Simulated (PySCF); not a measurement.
Two-component Hartree-Fock for Es(70+) (einsteinium, charge +70)

Start: [Ar] 3d10 4s1; 4s1/2 filled at m_j = +1/2. Calculated with PySCF 2.14 in an even-tempered Gaussian basis (15 s from 14 bohr⁻², ratio 2.8; 14 p from 19 bohr⁻², ratio 2.8; 8 d from 33 bohr⁻², ratio 2.8; 4 f from 71 bohr⁻², ratio 3): generalised Hartree-Fock with the X2C-1e Hamiltonian and a Gaussian nucleus; one run each with spin-orbit coupling (SO) switched off, then screened by Boettger's factors.

```csv
spinor shell,electrons,"ε, spin-free (eV)","ε, screened SO (eV)",weight of nominal j (screened SO),"rms radius, screened SO (bohr)"
1s1/2,2,-144153.4,-144033.6,1.000,0.0136
2s1/2,2,-31699.9,-31663.8,1.000,0.0550
2p1/2,2,-26590.4,-30773.1,1.000,0.0458
2p3/2,4,-26590.4,-25198.7,1.000,0.0562
3s1/2,2,-11482.6,-11472.6,1.000,0.139
3p1/2,2,-10054.2,-11084.0,1.000,0.131
3p3/2,4,-10054.2,-9700.7,1.000,0.150
3d3/2,4,-8969.0,-9131.9,1.000,0.129
3d5/2,6,-8969.0,-8858.9,1.000,0.134
4s1/2,1,-5655.9,-5653.7,1.000,0.286
```

| quantity | spin-free | screened SO |
| --- | --- | --- |
| E (hartree) | -29172.86335 | -29308.90651 |
| M_J | 1/2 | 1/2 |
| ⟨J²⟩ | 0.750 | 0.750 |
| ⟨L²⟩ | 0.000 | 0.243 |
| ⟨S²⟩ | 0.750 | 0.994 |

Each row is a mean over spinors that exchange with the open shell spreads, by up to 9.718 eV (3s1/2).

Breit and QED terms are absent; they matter most for the inner s and p1/2 levels.

Densities and radii are taken from the X2C orbitals without a picture-change correction, which distorts them close to the nucleus.

Without spin-orbit coupling the j labels of p, d and f shells carry no meaning; the spin-free column gives the mean over the occupied spinors of each nl shell.
